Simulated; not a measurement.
Gas-phase electronic energies from the program, PBE0-D4/def2-TZVP geometries. CCSD(T)/CBS is the MP2 limit (def2-TZVPP, def2-QZVPP) plus CCSD(T) − MP2 in def2-TZVPP, frozen cores. DFT in def2-TZVPP. B3LYP here is the variant with VWN-RPA as its local correlation; programs differ in this. For Ga outer-core shells are correlated without core-valence functions, which leaves a few kJ/mol of doubt a bond. Scalar relativity is left out up to krypton. One conformer a species, not always the lowest. Close contacts that the SMILES don't draw, and that count in the energies: Ga···S 2.62 Å in `S[CH2][GaH2]`; Ga···Cl 2.78 Å in `Cl[SiH2][CH2][GaH2]`.

`O=CC(F)[SiH2]Cl` + `S[CH2][GaH2]` → `Cl[SiH2][CH2][GaH2]` + `O=CC(F)S`  (formal exchange of groups at the Si–C bond)

```
          level  ΔE (kcal/mol)
      r2SCAN-D4           -8.6
          B3LYP           -7.5
CCSD/def2-TZVPP           -9.3
  MP2/CBS(def2)           -9.8
```

(1) What does CCSD(T)/CBS give? (Estimate.)

Largest T1 diagnostic among the species: 0.014.

Results:

(1) Computed: -9.2 kcal/mol. The listed levels differ from it by 0.6, 1.7, -0.1, -0.6 kcal/mol.

The D4 term adds −1.0 kcal/mol with B3LYP and −0.5 kcal/mol with PBE0; it sums over pairs of atoms, weighted by their polarisabilities, and B3LYP, whose exchange is more repulsive, gets the larger term. In def2-TZVPP, CCSD(T) changes the Hartree–Fock value by −1.6 kcal/mol (the triples alone add −0.2 kcal/mol) and MP2 changes it by −2.2 kcal/mol.

CCSD(T)/CBS has its own doubt, a few kJ/mol and more with outer-core shells, so smaller differences from it don't rank the levels.

Wall-clock times of runs on species here (8 to 10 atoms): PBE0-D4/def2-TZVPP single point (4 runs), 3.3 to 4 s each; MP2/def2-QZVPP single point (4 runs), 20 to 27 s each; PBE0-D4/def2-TZVP relaxation (4 runs), 24 to 69 s each; PBE0-D4/def2-TZVP vibrational analysis (3 runs), 93 s to 2.5 min each. They ran on 2 to 4 threads of various AMD EPYC and Arm Neoverse processors. The hosts were shared, and the program was a development build.
